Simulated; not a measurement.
C2H5BSeSi (`C#CB[SiH2][SeH]`). The species carries charge 0 and has multiplicity 1.

```xyz
10

C     0.6569    2.0960    1.3154
C     0.0329    1.1267    0.9551
B    -0.7603   -0.0737    0.4663
Si   -0.6175   -0.7039   -1.3831
Se    0.5944   -1.9007    0.2763
H     1.1971    2.9525    1.6450
H    -1.6999   -0.5037    1.0694
H    -1.5682   -1.6710   -1.9833
H     0.3610   -0.2171   -2.3851
H     1.8036   -1.1051    0.0241
```

Task: List the harmonic frequencies (cm⁻¹, unscaled) at PBE0-D4/def2-TZVP. (Estimate.)

Result: Computed: 109, 119, 190, 320, 350, 370, 455, 501, 549, 638, 661, 663, 694, 715, 835, 887, 937, 1069, 2169, 2233, 2256, 2445, 2610, 3473.

Task: Is this a minimum?

Result: Yes, all 24 modes are real.

Task: Give the ideal-gas thermochemistry at 298.15 K and 1 bar (rigid rotor, harmonic oscillator; point group C1, symmetry number 1).

Result: Zero-point energy 151.0 kJ/mol; H(298) − E = 173.0 kJ/mol; entropy 357.4 J/(mol·K), of which translation 171.1, rotation 117.8, vibration 68.6; G(298) − E = 66.4 kJ/mol.

Task: And at 400, 500, 600, 800 and 1000 K?

Result: 
| T (K) | H − E (kJ/mol) | S (J/mol/K) | G − E (kJ/mol) |
| --- | --- | --- | --- |
| 400 | 186.2 | 395.5 | 28.0 |
| 500 | 200.9 | 428.3 | -13.2 |
| 600 | 216.8 | 457.3 | -57.5 |
| 800 | 251.5 | 507.0 | -154.1 |
| 1000 | 288.9 | 548.6 | -259.8 |

Task: Rotational constants (cm⁻¹)?

Result: 0.1173, 0.05684, 0.04189.

Wall times of runs on this molecule (10 atoms): PBE0-D4/def2-TZVP relaxation, 45 s; PBE0-D4/def2-TZVP vibrational analysis, 3.3 min. They ran on 4 threads of Arm Neoverse V1. The hosts were shared with other jobs. The program was a development build.
